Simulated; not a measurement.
Calculated with an electronic-structure code (gas phase, PBE0-D4/def2-TZVP geometries, no zero-point term in ΔE). CBS: MP2 limit from def2 TZ/QZ plus the TZ coupled-cluster correction, frozen cores. This one scheme is used for every species. DFT in def2-TZVPP. Elements past krypton have def2 core potentials. For Sn outer-core shells are correlated without core-valence functions, which leaves a few kJ/mol of doubt a bond. Each species was taken in one conformer, which may not be the lowest.

`[CH3][SnH2][AlH][F]` + CH₃SH → `C[S][SnH2][CH3]` + `[F][AlH2]`  (cleavage of the Sn–Al bond)

`[CH3][SnH2][AlH][F]`:

Z-matrix (Å, degrees):
```
C
Sn 1 2.151
H 1 1.090 2 110.1
H 1 1.090 2 109.5 3 119.9
H 1 1.090 2 110.1 3 -120.2
Al 2 2.656 1 112.9 3 60.2
H 2 1.715 1 107.9 3 -177.2
H 2 1.715 1 107.9 3 -62.6
F 6 1.654 2 116.8 1 -178.6
H 6 1.585 2 127.6 1 1.4
```

CH₃SH:

Cartesian coordinates in Å:
```
C 0.357 0.309 -0.134
S -1.355 -0.201 0.132
H 0.920 0.323 0.798
H 0.313 1.325 -0.528
H 0.854 -0.325 -0.867
H -1.090 -1.431 0.600
```

`C[S][SnH2][CH3]`:

Z-matrix (Å, degrees):
```
C
S 1 1.817
H 1 1.090 2 111.7
H 1 1.091 2 111.5 3 123.3
H 1 1.090 2 106.7 3 -118.3
Sn 2 2.401 1 99.5 3 -63.8
C 6 2.139 2 109.4 1 63.9
H 6 1.714 2 107.9 1 -55.9
H 6 1.707 2 105.9 1 -175.1
H 7 1.090 6 109.5 2 58.0
H 7 1.091 6 110.0 2 178.2
H 7 1.090 6 109.9 2 -61.9
```

`[F][AlH2]`:

Cartesian coordinates in Å:
```
F -1.539 0.417 0.025
Al 0.053 -0.014 -0.001
H 0.483 -1.217 0.922
H 1.003 0.814 -0.947
```

CCSD(T)/CBS gives -21.6 kJ/mol.

Q: Another level gave -16.5 kJ/mol. Which?
A. B97M-V/def2-TZVPP
B. PBE0/def2-TZVPP
C. r2SCAN/def2-TZVPP
D. BLYP-D4/def2-TZVPP

A: C. r2SCAN -16.5, PBE0 -9.3, BLYP-D4 -21.2, B97M-V -31.5 kJ/mol.

Largest T1 diagnostic among the species: 0.013.

Leaving LDA and LC-ωPBE aside and taking each functional with its dispersion term where it has one, the values, not all of them listed here, spread over 19.2 kJ/mol, from B97M-V to PBE-D4. At CCSD(T), def2-SVP lies +6.1 kJ/mol from the extrapolated value and def2-TZVPP +3.6 kJ/mol.

CCSD(T)/CBS has its own doubt, a few kJ/mol and more with outer-core shells, so smaller differences from it don't rank the levels.

Wall-clock times of runs on species here (4 to 12 atoms): LC-wPBE/def2-TZVPP single point (3 runs), 0.4 to 1.7 s each; PBE-D4/def2-TZVPP single point (4 runs), 0.4 to 1.9 s each; PBE0-D4/def2-TZVPP single point (4 runs), 0.3 to 2.2 s each; B97M-V/def2-TZVPP single point (4 runs), 0.9 to 4.8 s each; PBE0-D4/def2-TZVP relaxation (4 runs), 1.4 to 16 s each; PBE0-D4/def2-TZVP vibrational analysis (4 runs), 3 s to 2.2 min each. They ran on 4 threads of various Arm Neoverse and Intel Xeon processors (where recorded). Some hosts were shared with other jobs. The program was a development build.
